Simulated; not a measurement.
The silver ion Ag2+, configuration [Kr] 4d9.

Calculated with a radial shooting solver on a logarithmic mesh with Libxc functionals: Dirac Kohn-Sham, SOGGA, spin-unpolarised, spherical densities, finite nucleus; open shells fill j = l - 1/2 first; Fermi nuclear charge, rms radius 4.5454 fm.

Energy parts (hartree):
part                        energy
total                  -5313.16902
kinetic                 5560.04796
electron-nucleus      -12851.87342
Hartree                 2124.53338
exchange-correlation    -145.87694

Orbitals (lengths in bohr, moments of r in powers of bohr; <r^-3> diverges for s and p1/2):
orbital  occ.  eigenvalue (hartree)      <r>     <r^2>  <r^-3>      <r^4>  small-component weight
1s1/2       2             -930.5863  0.03112  0.001309       -  4.457e-06                2.96e-02
2s1/2       2             -137.6941   0.1346   0.02142       -  0.0007913                6.20e-03
2p1/2       2             -128.0409   0.1141   0.01600       -  0.0005152                6.22e-03
2p3/2       4             -121.6032   0.1192   0.01733    3493  0.0005939                5.97e-03
3s1/2       2             -25.91270   0.3685    0.1555       -    0.03711                1.74e-03
3p1/2       2             -22.07119   0.3602    0.1509       -    0.03674                1.69e-03
3p3/2       4             -20.93495   0.3711    0.1600   626.9    0.04116                1.62e-03
3d3/2       4             -14.12629   0.3438    0.1410   96.32    0.03730                1.51e-03
3d5/2       6             -13.89740   0.3473    0.1437   90.67    0.03867                1.49e-03
4s1/2       2              -4.30991   0.9100    0.9386       -      1.326                4.44e-04
4p1/2       2              -3.09744   0.9747     1.088       -      1.863                3.87e-04
4p3/2       4              -2.90830    1.005     1.158   104.3      2.114                3.67e-04
4d3/2       4              -1.07025    1.300     2.023   9.843      7.791                2.28e-04
4d5/2       5              -1.04753    1.316     2.075   9.151      8.215                2.23e-04

The highest occupied level is 4d5/2 at -28.505 eV. The electron density at the nucleus is 1.455e+05 e/bohr^3. The density falls to 0.001 e/bohr^3 at r = 3.30 bohr. For comparison, the ionisation energy in NIST's Atomic Spectra Database is 34.8 eV (semi-empirical). In exact Kohn-Sham theory the highest level is minus the ionisation energy, but local and semilocal functionals leave it too shallow, through self-interaction and a potential that decays too fast; potentials with the right tail come closer.

Beside tabulated values, note that spin-unpolarised runs miss the spin-polarisation part of the exchange energy of open shells.

The run behind this took 0.15 s (wall time) on one thread (processor not recorded).
